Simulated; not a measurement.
The numbers below are computed, except where a source is named.
Species: the caesium ion Cs4+. Configuration: [Kr] 4d10 5s2 5p3.

Level of theory: scalar-relativistic Kohn-Sham, MS2 meta-GGA, spin-polarised, spherical densities, finite nucleus; open shells are filled with parallel spins first (spin-orbit coupling, left out, can overturn this in heavy ions); meta-GGA in the generalised Kohn-Sham scheme; Fermi nuclear charge, rms radius 4.8041 fm (a radial shooting solver on a logarithmic mesh with Libxc functionals).

Energy parts (eV):
total: -211777.09
kinetic: 223134.66
electron-nucleus: -510283.77
Hartree: 80552.88
exchange-correlation: -5180.86

Orbitals (lengths in bohr, moments of r in powers of bohr):
orbital,occ.,eigenvalue (eV),<r^4>,<1/r>,<r^2>,<r>
1s up,1,-35877.05,2.244e-06,59.41,0.0009244,0.02610
1s down,1,-35876.87,2.244e-06,59.41,0.0009244,0.02610
2s up,1,-5671.909,0.0003769,13.66,0.01481,0.1120
2s down,1,-5671.869,0.0003769,13.66,0.01481,0.1120
2p up,3,-5087.325,0.0002745,13.00,0.01177,0.09821
2p down,3,-5087.189,0.0002745,13.00,0.01177,0.09821
3s up,1,-1219.069,0.01569,4.929,0.1017,0.2983
3s down,1,-1218.957,0.01568,4.929,0.1017,0.2983
3p up,3,-1029.753,0.01652,4.672,0.1020,0.2966
3p down,3,-1029.590,0.01651,4.672,0.1020,0.2966
3d up,5,-753.6524,0.01419,4.421,0.08842,0.2736
3d down,5,-753.4658,0.01418,4.421,0.08840,0.2736
4s up,1,-267.1249,0.4284,2.013,0.5422,0.6935
4s down,1,-266.9415,0.4286,2.009,0.5430,0.6942
4p up,3,-206.3206,0.5753,1.854,0.6184,0.7376
4p down,3,-206.1392,0.5712,1.852,0.6178,0.7376
4d up,5,-117.9177,1.081,1.589,0.8068,0.8329
4d down,5,-117.4853,1.040,1.593,0.7969,0.8288
4f up,0,-30.6103,13.69,0.9531,2.467,1.392
4f down,0,-29.0652,12.85,0.9774,2.357,1.357
5s up,1,-67.8487,13.19,0.7855,3.053,1.656
5s down,1,-63.8229,13.04,0.7972,3.016,1.643
5p up,3,-52.6479,20.83,0.6976,3.812,1.848
5p down,0,-48.7406,21.97,0.6950,3.886,1.862
6s up,0,-25.8708,238.7,0.3749,13.25,3.459

The highest occupied level is 5p up at -52.648 eV. The density falls to 0.001 e/bohr^3 at r = 3.40 bohr. For comparison, the ionisation energy in NIST's Atomic Spectra Database is 56 eV (theoretical). In exact Kohn-Sham theory the highest level is minus the ionisation energy, but local and semilocal functionals leave it too shallow, through self-interaction and a potential that decays too fast; potentials with the right tail come closer. Spin moment in Bohr magnetons: 3.

Time and hardware: the calculation behind this took 0.22 s (wall time) on one thread (processor not recorded).
